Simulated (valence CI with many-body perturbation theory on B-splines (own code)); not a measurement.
# Ladder of approximations for Fl LXIV

Calculated by relativistic CI+MBPT: five valence electrons over a frozen Dirac-Fock core [Kr] 4d10, a basis of 7 s, 7 p, 7 d, 7 f, 4 g, 2 h functions for each j, with the one-electron correlation potential Σ1, the two-electron term Σ2, the three-electron term Σ3, Breit, model QED; selected CI, second order for the rest, scaled by the run's own slope (own B-spline code, finite nucleus).

The last digits are not significant, and no measured levels were compared; by estimate large intervals hold to a few tenths of a per cent, small ones and those within an open d or f shell to about a per cent. Among the levels kept, up to 440 cm⁻¹ of a level comes from second order outside the variational space, and about a tenth of that is noise between levels of different J, which matters for small intervals. Only levels of the ground parity were solved; by the run's estimate the other parity begins above the list, which can be wrong where configurations are misplaced. The start configuration was taken from a lighter ion of the sequence.

Each rung adds one term. CI alone is the Dirac-Coulomb CI over the frozen core; QED comes last and gives the full result, which names the levels. Energies are above (4f5/2^5) J=5/2 on the same rung, in cm⁻¹.

Levels are named by their leading jj configuration (3d3/2^4 stands for four electrons in 3d with j = 3/2), which in mixed levels can hold well under half, so a name can repeat and another be missing. Letters in brackets count levels of one name in rising energy.

```
                       Level  CI alone    + Σ1    + Σ2    + Σ3  + Breit    Full
   (4f5/2^4 4f7/2) J=7/2 [a]    341841  343864  349081  349526   338753  340097
   (4f5/2^4 4f7/2) J=5/2 [a]    356098  358129  362569  362859   353241  354580
   (4f5/2^4 4f7/2) J=3/2 [a]    364596  366632  371347  371687   362293  363634
       (4f5/2^4 4f7/2) J=1/2    388856  390931  395451  395338   384925  386285
      (4f5/2^4 4f7/2) J=15/2    404451  406509  411948  411641   386808  388147
   (4f5/2^4 4f7/2) J=9/2 [a]    412480  414590  418576  418908   402963  404332
  (4f5/2^4 4f7/2) J=11/2 [a]    428128  430236  433630  434075   415976  417335
      (4f5/2^4 4f7/2) J=13/2    439323  441453  444616  444623   422909  424277
   (4f5/2^4 4f7/2) J=7/2 [b]    457438  459637  461536  461982   448011  449419
   (4f5/2^4 4f7/2) J=9/2 [b]    487445  489660  489948  490392   474920  476324
   (4f5/2^4 4f7/2) J=5/2 [b]    500586  502768  501586  503209   492727  494101
  (4f5/2^4 4f7/2) J=11/2 [b]    523427  525671  524588  525909   508922  510329
   (4f5/2^4 4f7/2) J=3/2 [b]    524205  526390  523352  525958   515578  516946
   (4f5/2^4 4f7/2) J=7/2 [c]    645072  647434  642055  643789   633436  634870
 (4f5/2^3 4f7/2^2) J=9/2 [a]    717128  721152  730791  731394   709599  712252
 (4f5/2^3 4f7/2^2) J=5/2 [a]    731157  735230  744430  744626   725317  727998
(4f5/2^3 4f7/2^2) J=15/2 [a]    751418  755508  765935  766094   732676  735361
 (4f5/2^3 4f7/2^2) J=7/2 [a]    740317  744328  752469  753117   732995  735626
 (4f5/2^3 4f7/2^2) J=3/2 [a]    745830  749922  759389  759812   740138  742826
(4f5/2^3 4f7/2^2) J=11/2 [a]    754571  758691  767923  768410   741766  744469
     (4f5/2^3 4f7/2^2) J=1/2    746883  750941  760027  760269   741924  744588
(4f5/2^3 4f7/2^2) J=13/2 [a]    766084  770211  779172  779516   749551  752254
(4f5/2^3 4f7/2^2) J=17/2 [a]    773296  777392  787444  787644   749902  752579
 (4f5/2^3 4f7/2^2) J=5/2 [b]    771112  775154  782155  782782   763516  766153
 (4f5/2^3 4f7/2^2) J=7/2 [b]    788089  792232  800573  801152   776943  779642
 (4f5/2^3 4f7/2^2) J=9/2 [b]    792316  796435  803444  804129   779433  782114
    (4f5/2^3 4f7/2^2) J=21/2    819997  824131  833490  833916   785077  787758
(4f5/2^3 4f7/2^2) J=15/2 [b]    808764  812913  821124  821243   786336  789030
    (4f5/2^3 4f7/2^2) J=19/2    818228  822387  831483  831709   787389  790086
 (4f5/2^3 4f7/2^2) J=3/2 [b]    798329  802429  808968  809504   789729  792394
 (4f5/2^3 4f7/2^2) J=9/2 [c]    807428  811587  819436  820013   793970  796672
```

(1) How does the ionisation energy move along the ladder, and which term matters most?

Answers

(1) CI alone 4169.4, + Σ1 4173.3, + Σ2 4188.9, + Σ3 4189.0, + Breit 4185.9, + QED 4186.3 eV. The largest step is Σ2, 15.6 eV.

The calculation behind this took 7.3 min of wall time on one thread of Intel Xeon at 2.3 GHz. The host was shared with other jobs, which can slow a run.
